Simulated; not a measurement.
Pa29+, 62 electrons, occupied as [Kr] 4d10 4f14 5s2 (the NIST ground configuration).

All-electron calculation, Dirac Kohn-Sham, BLYP, spin-unpolarised, spherical densities, finite nucleus; Fermi nuclear charge, rms radius 5.6995 fm. Program: a radial shooting solver on a logarithmic mesh with Libxc functionals.

Energy parts (eV):
| part | energy |
|---|---|
| total | -732533.61 |
| kinetic | 892443.51 |
| electron-nucleus | -1834494.40 |
| Hartree | 221472.84 |
| exchange-correlation | -11955.56 |

Orbitals (lengths in bohr, moments of r in powers of bohr; <r^-3> diverges for s and p1/2; r(max) is where P^2 peaks; r(90%) holds 90 % of the orbital's charge):
\begin{tabular}{lrrrrrr}
orbital & occ. & eigenvalue (eV) & r(max) & <r^-3> & r(90%) & small-component weight \\ \hline
1s1/2 & 2 & -113469.1 & 0.008290 & - & 0.0257 & 1.24e-01 \\
2s1/2 & 2 & -21767.08 & 0.04937 & - & 0.0909 & 2.92e-02 \\
2p1/2 & 2 & -21035.31 & 0.03531 & - & 0.0787 & 2.94e-02 \\
2p3/2 & 4 & -17406.11 & 0.04411 & 34000 & 0.0921 & 2.49e-02 \\
3s1/2 & 2 & -6060.616 & 0.1391 & - & 0.221 & 1.00e-02 \\
3p1/2 & 2 & -5723.726 & 0.1288 & - & 0.212 & 1.00e-02 \\
3p3/2 & 4 & -4887.477 & 0.1463 & 8420 & 0.237 & 8.70e-03 \\
3d3/2 & 4 & -4345.125 & 0.1125 & 1499 & 0.212 & 8.59e-03 \\
3d5/2 & 6 & -4173.958 & 0.1172 & 1161 & 0.219 & 8.26e-03 \\
4s1/2 & 2 & -2098.404 & 0.3090 & - & 0.463 & 3.68e-03 \\
4p1/2 & 2 & -1945.730 & 0.3047 & - & 0.465 & 3.58e-03 \\
4p3/2 & 4 & -1724.473 & 0.3381 & 2260 & 0.513 & 3.10e-03 \\
4d3/2 & 4 & -1478.422 & 0.3253 & 379.5 & 0.519 & 2.90e-03 \\
4d5/2 & 6 & -1436.872 & 0.3349 & 287.0 & 0.532 & 2.78e-03 \\
4f5/2 & 6 & -1113.968 & 0.2835 & 71.94 & 0.531 & 2.47e-03 \\
4f7/2 & 8 & -1102.871 & 0.2876 & 67.58 & 0.537 & 2.42e-03 \\
5s1/2 & 2 & -988.3207 & 0.6173 & - & 0.873 & 1.44e-03 \\
\end{tabular}

The highest occupied level is 5s1/2 at -988.32 eV. Summed over all electrons, <r^2> = 5.827 bohr^2, which gives a Langevin (diamagnetic) susceptibility term of -4.62 x 10^-6 cm^3/mol. The electron density at the nucleus is 5.727e+06 e/bohr^3.

Time and hardware: the run behind this needed 0.13 s on one thread (processor not recorded).
